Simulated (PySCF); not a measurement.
# Peak assignment

Atom-mapped SMILES (the numbers label the heavy atoms): `[CH3:1][SiH:2]([CH3:3])[n:4]1[cH:5][cH:6][n:7][n:8]1`. Hydrogens are named by the atom that carries them.

One conformer, gas phase, non-relativistic, one averaged value for each set of equivalent atoms. GFN2-xTB structure; PBE0/pcSseg-1 with gauge-including orbitals; PySCF 2.14.

Referencing at the same level of theory: 13C, 1H vs TMS.

Q: Assign these signals to the numbered atoms. 13C{1H} NMR (computed): δ 136.2, 133.7, -0.4.

A: 
| δ (ppm) | atoms | environment | reason |
| --- | --- | --- | --- |
| 136.2 | C6 | aromatic CH next to a ring nitrogen | – |
| 133.7 | C5 | aromatic CH next to a ring nitrogen | – |
| -0.4 | C1/C3 | methyl carbon bonded to Si | an electropositive neighbour leaves it electron-rich and shielded |

Q: Assign these signals to the numbered atoms. 1H NMR (600 MHz, computed): δ 7.83 (m, 1H), 7.69 (m, 1H), 5.51 (sept, 1H), 0.60 (d, 6H).

A: 
| δ (ppm) | atoms | environment | reason |
| --- | --- | --- | --- |
| 7.83 | H(C6) | hydrogen on an aromatic CH next to a ring nitrogen | the ring current deshields protons in the ring plane |
| 7.69 | H(C5) | hydrogen on an aromatic CH next to a ring nitrogen | – |
| 5.51 | H(Si2) | hydrogen on a silicon bonded to 2 C, N | – |
| 0.60 | H(C1)/H(C3) | hydrogen on a methyl carbon bonded to Si | an electropositive neighbour shields it, as in TMS itself |

Shifts are as computed. Against solution values, carbons near 30 ppm lie about +3 ppm off and those near 130 ppm about +5 ppm. Of 1211 compounds with measured shifts, 218 miss one by over three times the rms of a fit or turn the order of signals round; such compounds aren't used in these exercises. No couplings were computed; multiplicities are counted from neighbouring protons, with m where these are inequivalent, close in shift, in a saturated or five-membered ring or joined by F or P, and br s for small geminal =CH2 splittings.

The PBE0/pcSseg-1 NMR shielding run behind this (17 atoms in its input) took 78 s of wall time on one thread (processor not recorded).
